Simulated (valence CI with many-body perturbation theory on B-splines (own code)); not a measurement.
Forbidden lines of Rn⁵²⁺

Level of theory: relativistic CI+MBPT: six valence electrons over a frozen Dirac-Fock core [Ar] 3d10, radial functions for each j: 9 s, 9 p, 8 d, 6 f, 3 g, 1 h, with the one-electron correlation potential Σ1 (screened to all orders), the two-electron term Σ2, the three-electron term Σ3, Breit, model QED; selected single and double excitations, second order for the rest, scaled by the run's own slope (own B-spline code, finite nucleus).

The last digits are not significant, and no measured levels were compared; by estimate large intervals hold to a few tenths of a per cent, small ones and those within an open d or f shell to about a per cent. Among the levels kept, up to 570 cm⁻¹ of a level comes from second order outside the variational space, and about a tenth of that is noise between levels of different J, which matters for small intervals.

Lines 1 to 29 of 29 in falling wavelength, among levels below 3820.5 × 10³ cm⁻¹, chosen from the decays that carry over 1 % of a level's rate. Wavelengths and rates use the calculated energies. Electric multipoles are in the length gauge with retardation, E1 and E2 with the static RPA response of the core. M1 uses the relativistic operator with retardation. S is in atomic units (e²a₀⁴ for E2 and M2, e²a₀⁶ for E3), for M1 in squared Bohr magnetons. Weak lines are less certain than strong ones. Lines between different terms over intervals too small for the method are left out, as are lines whose strength nearly cancels. The highest levels of a list are the least certain.

Levels are named by their leading jj configuration (3d3/2^4 stands for four electrons in 3d with j = 3/2), which in mixed levels can hold well under half, so a name can repeat and another be missing. Letters in brackets count levels of one name in rising energy.

```tsv
λ vac (Å)	Upper	Lower	Type	A (s⁻¹)	S (a.u.)
1120	(4s^2 4p1/2^2 4p3/2^2) J=0	(4s^2 4p1/2^2 4p3/2^2) J=2	E2	7.89e+00	1.24e-02
300.5	(4s^2 4p1/2^2 4p3/2 4d5/2) J=4	(4s^2 4p1/2^2 4p3/2 4d3/2) J=3	M1	4.31e+05	3.90e+00
280.8	(4s^2 4p1/2 4p3/2^2 4d5/2) J=5	(4s^2 4p1/2 4p3/2^2 4d3/2) J=4	M1	4.88e+05	4.41e+00
263.7	(4s^2 4p1/2 4p3/2^2 4d5/2) J=4 [b]	(4s^2 4p1/2 4p3/2^2 4d3/2) J=3 [a]	M1	3.12e+05	1.91e+00
67.14	(4s^2 4p1/2 4p3/2^2 4d5/2) J=4 [a]	(4s^2 4p1/2^2 4p3/2 4d5/2) J=3	M1	2.28e+07	2.30e+00
64.61	(4s^2 4p1/2 4p3/2^2 4d5/2) J=4 [b]	(4s^2 4p1/2^2 4p3/2 4d5/2) J=3	M1	5.76e+06	5.18e-01
64.61	(4s^2 4p1/2 4p3/2^2 4d5/2) J=4 [b]	(4s^2 4p1/2^2 4p3/2 4d5/2) J=3	E2	3.00e+05	2.72e-03
63.95	(4s^2 4p1/2 4p3/2^2 4d5/2) J=5	(4s^2 4p1/2^2 4p3/2 4d5/2) J=3	E2	1.31e+06	1.37e-02
62.48	(4s^2 4p1/2 4p3/2^3) J=1	(4s^2 4p1/2^2 4p3/2^2) J=0	M1	2.52e+07	6.82e-01
61.75	(4s^2 4p1/2^2 4p3/2 4d3/2) J=0	(4s^2 4p1/2^2 4p3/2^2) J=2	M2	2.90e+00	2.32e-09
61.32	(4s^2 4p1/2 4p3/2^2 4d5/2) J=4 [a]	(4s^2 4p1/2^2 4p3/2 4d5/2) J=4	M1	5.41e+07	4.16e+00
61.32	(4s^2 4p1/2 4p3/2^2 4d5/2) J=4 [a]	(4s^2 4p1/2^2 4p3/2 4d5/2) J=4	E2	1.01e+06	7.01e-03
60.82	(4s^2 4p1/2 4p3/2^3) J=2	(4s^2 4p1/2^2 4p3/2^2) J=0	E2	1.43e+06	5.30e-03
60.48	(4s^2 4p1/2 4p3/2^2 4d5/2) J=4 [b]	(4s^2 4p1/2^2 4p3/2 4d5/2) J=2	E2	2.29e+06	1.49e-02
59.47	(4s^2 4p1/2 4p3/2^2 4d3/2) J=4	(4s^2 4p1/2^2 4p3/2 4d3/2) J=3	M1	1.32e+07	9.28e-01
59.47	(4s^2 4p1/2 4p3/2^2 4d3/2) J=4	(4s^2 4p1/2^2 4p3/2 4d3/2) J=3	E2	3.84e+06	2.29e-02
59.21	(4s^2 4p1/2 4p3/2^2 4d5/2) J=4 [b]	(4s^2 4p1/2^2 4p3/2 4d5/2) J=4	M1	9.30e+06	6.44e-01
59.21	(4s^2 4p1/2 4p3/2^2 4d5/2) J=4 [b]	(4s^2 4p1/2^2 4p3/2 4d5/2) J=4	E2	2.48e+06	1.45e-02
59.18	(4s^2 4p1/2 4p3/2^3) J=1	(4s^2 4p1/2^2 4p3/2^2) J=2	M1	7.11e+07	1.64e+00
59.18	(4s^2 4p1/2 4p3/2^3) J=1	(4s^2 4p1/2^2 4p3/2^2) J=2	E2	4.15e+06	8.07e-03
58.65	(4s^2 4p1/2 4p3/2^2 4d5/2) J=5	(4s^2 4p1/2^2 4p3/2 4d5/2) J=4	M1	1.39e+07	1.14e+00
58.65	(4s^2 4p1/2 4p3/2^2 4d5/2) J=5	(4s^2 4p1/2^2 4p3/2 4d5/2) J=4	E2	3.66e+06	2.50e-02
58.06	(4s^2 4p1/2 4p3/2^2 4d3/2) J=4	(4s^2 4p1/2^2 4p3/2 4d3/2) J=2	E2	1.76e+06	9.35e-03
57.98	(4s^2 4p3/2^4) J=0	(4s^2 4p1/2 4p3/2^3) J=2	E2	1.86e+07	1.09e-02
57.69	(4s^2 4p1/2 4p3/2^3) J=2	(4s^2 4p1/2^2 4p3/2^2) J=2	M1	4.37e+07	1.55e+00
57.69	(4s^2 4p1/2 4p3/2^3) J=2	(4s^2 4p1/2^2 4p3/2^2) J=2	E2	6.26e+06	1.78e-02
56.55	(4s^2 4p3/2^4) J=0	(4s^2 4p1/2 4p3/2^3) J=1	M1	1.84e+08	1.23e+00
55.04	(4s^2 4p1/2 4p3/2^2 4d5/2) J=3 [b]	(4s^2 4p1/2^2 4p3/2 4d5/2) J=4	M1	3.90e+07	1.69e+00
50.94	(4s^2 4p1/2^2 4p3/2 4d5/2) J=4	(4s^2 4p1/2^2 4p3/2^2) J=2	M2	2.26e+04	6.23e-05
```

Timing: the run behind this took 13 min of wall time on one thread of Intel Xeon at 2.3 GHz. The host was shared with other jobs.
